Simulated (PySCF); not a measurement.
## Dipole response of Rn (radon, neutral)

[Rn], closed-shell 1S. All numbers are calculated (PySCF 2.14, the spin-free X2C one-electron Hamiltonian (Gaussian nucleus), in aug-cc-pVTZ-DK3 (9s8p6d3f, 84 functions)). Coupled (time-dependent) response in atomic units; α is the mean over directions.

| method | mean α (bohr³) | C₆ (like pair) | S(−4) |
| --- | --- | --- | --- |
| BHandHLYP | 33.28 | 401.7 | 182.1 |

S(−4) is the Cauchy moment in α(ω) = α(0) + S(−4) ω² + …

Reference α: 35 ± 2 bohr³ (recommended; Schwerdtfeger and Nagle, table of static dipole polarizabilities (2023 update)). Published C₆: 408.0 (Gould and Bucko (2016)).

α(iu) at BHandHLYP:

```json
{"u (hartree)": "0", "α(iu) (bohr³)": "33.28"}
{"u (hartree)": "0.0500", "α(iu) (bohr³)": "32.83"}
{"u (hartree)": "0.100", "α(iu) (bohr³)": "31.58"}
{"u (hartree)": "0.200", "α(iu) (bohr³)": "27.58"}
{"u (hartree)": "0.300", "α(iu) (bohr³)": "23.08"}
{"u (hartree)": "0.500", "α(iu) (bohr³)": "15.75"}
{"u (hartree)": "0.750", "α(iu) (bohr³)": "10.23"}
{"u (hartree)": "1.00", "α(iu) (bohr³)": "7.135"}
{"u (hartree)": "1.50", "α(iu) (bohr³)": "4.085"}
{"u (hartree)": "2.00", "α(iu) (bohr³)": "2.694"}
{"u (hartree)": "3.00", "α(iu) (bohr³)": "1.462"}
{"u (hartree)": "5.00", "α(iu) (bohr³)": "0.6364"}
```

Spin-orbit coupling, which splits the p, d and f shells strongly at this Z, is absent.
